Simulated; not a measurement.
BrH$_{5}$OSi$_{2}$ (`O[SiH2][SiH2]Br`). Total charge 0; spin multiplicity 1.

Z-matrix (Å, degrees):
```
Si
Si 1 2.348
O 1 1.648 2 108.4
H 1 1.483 2 112.3 3 -117.9
H 1 1.490 2 107.8 3 121.9
Br 2 2.247 1 103.2 3 -40.9
H 2 1.485 1 114.8 3 74.8
H 2 1.485 1 114.8 3 -157.5
H 3 0.961 1 116.1 2 41.9
```

(1) What are the harmonic wavenumbers in cm⁻¹ at PBE0-D4/def2-TZVP (finite differences of forces, unscaled)? (Best estimate.)

(2) Is this a minimum?

(3) Give the ideal-gas thermochemistry at 298.15 K and 1 bar (rigid rotor, harmonic oscillator; point group C1, symmetry number 1).

Answers

(1) The program gave: 48, 83, 195, 297, 377, 404, 447, 551, 657, 713, 769, 824, 880, 924, 932, 956, 2199, 2223, 2236, 2240, 3881.

(2) Yes, all 21 modes are real.

(3) Zero-point energy 130.6 kJ/mol; H(298) − E = 151.8 kJ/mol; entropy 362.7 J/(mol·K), of which translation 171.9, rotation 118.4, vibration 72.3; G(298) − E = 43.7 kJ/mol. Modes under 100 cm⁻¹ are hindered rotations or soft bends, so the harmonic entropy is rough.

Wall times of runs on this molecule (9 atoms): PBE0-D4/def2-TZVP relaxation, 28 s; PBE0-D4/def2-TZVP vibrational analysis, 2 min. They ran on 4 threads of Arm Neoverse V1 (where recorded). Some hosts were shared, so the times are rough. The program was a development build.
